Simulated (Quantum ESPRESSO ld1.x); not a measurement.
Results of a calculation; reference values are marked as such.
The neptunium ion Np19+, 74 electrons, occupied as [Xe] 4f14 5d6 (the NIST ground configuration).

Code: ld1.x of Quantum ESPRESSO 7.5. Model: Dirac Kohn-Sham, LDA (Slater exchange, Perdew-Zunger correlation), spin-unpolarised, spherical densities, point nucleus; open shells are shared between the two j in proportion to 2j + 1.

Energy parts (Ry):
part                      energy
total                  -57490.04
kinetic                 71019.56
electron-nucleus      -146788.94
Hartree                 19196.07
exchange-correlation     -916.73

Orbitals (lengths in bohr, moments of r in powers of bohr; r(max) is where P^2 peaks):
orbital	occ.	eigenvalue (Ry)	<1/r>	r(max)
1s1/2	2	-8764.98	125.4	0.0079
2s1/2	2	-1667.67	31.76	0.048
2p1/2	2	-1609.69	31.64	0.035
2p3/2	4	-1312.87	23.07	0.043
3s1/2	2	-444.123	11.54	0.135
3p1/2	2	-417.810	11.43	0.124
3p3/2	4	-349.174	9.158	0.142
3d3/2	4	-307.727	9.065	0.110
3d5/2	6	-293.878	8.613	0.115
4s1/2	2	-134.991	4.957	0.300
4p1/2	2	-123.109	4.844	0.295
4p3/2	4	-104.994	4.061	0.330
4d3/2	4	-86.1309	3.888	0.317
4d5/2	6	-82.7973	3.729	0.327
4f5/2	6	-57.9843	3.476	0.277
4f7/2	8	-57.0987	3.417	0.281
5s1/2	2	-51.0329	2.275	0.611
5p1/2	2	-46.2326	2.176	0.626
5p3/2	4	-41.4250	1.902	0.695
5d3/2	2.4	-34.1308	1.737	0.735
5d5/2	3.6	-33.3195	1.685	0.752

The highest occupied level is 5d5/2 at -453.33 eV. The density falls to 0.001 e/bohr^3 at r = 1.81 bohr. Summed over all electrons, <r^2> = 13.12 bohr^2, which gives a Langevin (diamagnetic) susceptibility term of -10.4 x 10^-6 cm^3/mol. For comparison, the ionisation energy in NIST's Atomic Spectra Database is 466 eV (theoretical). In exact Kohn-Sham theory the highest level is minus the ionisation energy; the functional's error, spin-orbit coupling or QED terms that a run lacks, the filling of open shells and the uncertainty of a tabulated value can all part the two.

Beside tabulated values, note that spin-unpolarised runs miss the spin-polarisation part of the exchange energy of open shells.

The run behind this needed 1.3 s (wall time) on one thread (processor not recorded).
